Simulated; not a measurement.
Reactions of `[F][AlH][SiH2]Cl`.

Calculated with an electronic-structure code (gas phase, PBE0-D4/def2-TZVP geometries, no zero-point term in ΔE). CBS: MP2 limit from def2 TZ/QZ plus the TZ coupled-cluster correction, frozen cores. This one scheme is used for every species. DFT in def2-TZVPP. For Ge, Se outer-core shells are correlated without core-valence functions, which leaves a few kJ/mol of doubt a bond. Scalar relativity is left out up to krypton. One conformer a species, not always the lowest. Close contacts that the SMILES don't draw, and that count in the energies: Cl···Al 2.53 Å in `[AlH2][SiH2][SiH2]Cl`.

| reaction | PBE0-D4 (kcal/mol) | HF/CBS(def2) (kcal/mol) | ωB97M-V (kcal/mol) | B2PLYP (kcal/mol) |
| --- | --- | --- | --- | --- |
| `[F][AlH][SiH2]Cl` + `NBO` → `NBO[SiH2]Cl` + `[F][AlH2]` | -21.0 | -30.4 | -26.3 | -26.0 |
| `[F][AlH][SiH2]Cl` + `FBN[SiH3]` → `[SiH3][NH][AlH][SiH2]Cl` + `FBF` | 11.1 | 13.2 | 11.6 | 12.6 |
| `[F][AlH][SiH2]Cl` + `OB(Cl)O[SiH3]` → `O[B](O[SiH3])[AlH][F]` + `Cl[SiH2]Cl` | 7.5 | 8.0 | 5.3 | 6.2 |
| `[F][AlH][SiH2]Cl` + `N=C[SeH]` → `[F][AlH2]` + `N=C([SeH])[SiH2]Cl` | 1.3 | 1.7 | -1.8 | -0.4 |
| `[F][AlH][SiH2]Cl` + `[Cl][GeH2][GeH3]` → `[AlH2][SiH2]Cl` + `[F][GeH]([Cl])[GeH3]` | 30.1 | 29.9 | 30.4 | 31.0 |
| `[F][AlH][SiH2]Cl` + `FCS` → `S[SiH2]Cl` + `F[CH2][AlH][F]` | -16.7 | -18.6 | -20.0 | -18.8 |
| `[F][AlH][SiH2]Cl` + `O[SiH2]B(O)F` → `O[B](F)[AlH][F]` + `O[SiH2][SiH2]Cl` | 2.2 | 3.9 | 1.7 | 2.6 |
| `[F][AlH][SiH2]Cl` + `C[C@@H]1C[Si@@H]1F` → `[CH3][AlH][SiH2]Cl` + `F[C@H]1C[Si@@H]1F` | 56.0 | 60.1 | 57.0 | 59.0 |
| `[F][AlH][SiH2]Cl` + `CN[SiH2][AlH2]` → `C[NH][AlH][F]` + `[AlH2][SiH2][SiH2]Cl` | -24.9 | -17.0 | -25.8 | -23.4 |
| `[F][AlH][SiH2]Cl` + `C[SiH](F)F` → `C[SiH2][AlH][F]` + `F[SiH](F)Cl` | 1.0 | 2.4 | 1.2 | 1.3 |

Problem. Give the CCSD(T)/CBS values in the same order. (Estimate.)

Solution. The calculation gave: -25.3, 11.9, 6.0, -1.3, 31.9, -18.7, 2.2, 60.2, -24.5, 1.2 kcal/mol.

Largest T1 diagnostic: 0.014, for `O[B](F)[AlH][F]`.

Wall-clock times of runs on species here (4 to 12 atoms): PBE0-D4/def2-TZVPP single point (30 runs), 0.3 to 9.6 s each; wB97M-V/def2-TZVPP single point (30 runs), 1.1 to 30 s each; PBE0-D4/def2-TZVP relaxation (30 runs), 1.4 s to 7.7 min each; PBE0-D4/def2-TZVP vibrational analysis (28 runs), 3 s to 5.8 min each. They ran on 2 to 4 threads of various AMD EPYC, Arm Neoverse and Intel Xeon processors (where recorded). Some hosts were shared, so the times are rough. The program was a development build.
